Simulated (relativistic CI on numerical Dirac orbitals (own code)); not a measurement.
## Radial parameters of Db68+

Computed by Dirac-Coulomb-Breit CI, orbitals from a KLI potential per configuration, a model potential for QED, unscaled Slater integrals (own radial code, finite nucleus).

Slater integrals F^k, G^k are unscaled and averaged over j, outside the closed core [Ar] 3d10; ζ comes from projecting the Hamiltonian with its Breit term on Σ l·s of the shell.

- 4s²4p⁶4d: ζ(4d) = 382670 cm⁻¹; <r>(4d) = 0.252, <r^2>(4d) = 0.07284 (bohr units).
- 4s²4p⁶4f: ζ(4f) = 85249 cm⁻¹; <r>(4f) = 0.2292, <r^2>(4f) = 0.05905 (bohr units).
- 4s²4p⁵4d²: ζ(4p) = 3.3908e+06, F^2(4d,4d) = 392790, F^4(4d,4d) = 267700, F^2(4p,4d) = 390990, G^1(4p,4d) = 477010, G^3(4p,4d) = 306250, ζ(4d) = 381910 cm⁻¹; <r>(4p) = 0.2513, <r^2>(4p) = 0.07204, <r>(4d) = 0.252, <r^2>(4d) = 0.07284 (bohr units).

Problem. Give the Racah parameters of the d shell in 4s²4p⁵4d².

Solution. B = F²/49 − 5F⁴/441 = 4981 cm⁻¹ and C = 35F⁴/441 = 21246 cm⁻¹.

Averages of the first 10 configurations, taken without configuration mixing, which lowers the lowest level and can move excited configurations by several eV; other configurations of the list can lie among them:

| Configuration | Parity | States | Average energy above the lowest level (eV) |
| --- | --- | --- | --- |
| 4s²4p⁶4d | even | 10 | 73.5 |
| 4s²4p⁶4f | odd | 14 | 470.3 |
| 4s²4p⁵4d² | odd | 270 | 638.7 |
| 4s²4p⁵4d4f | even | 840 | 1031.6 |
| 4s4p⁶4d² | even | 90 | 1275.8 |
| 4s4p⁶4d4f | odd | 280 | 1668.7 |
| 4s²4p⁶5s | even | 2 | 1395.6 |
| 4s²4p⁶5p | odd | 6 | 1682.9 |
| 4p⁶4d³ | even | 120 | 2485.9 |
| 4p⁵4d⁴ | odd | 1260 | 3046.3 |

The calculation behind this took 1.4 s (wall time) on one thread of Arm Neoverse V2. The host was shared with other jobs, which can slow a run.
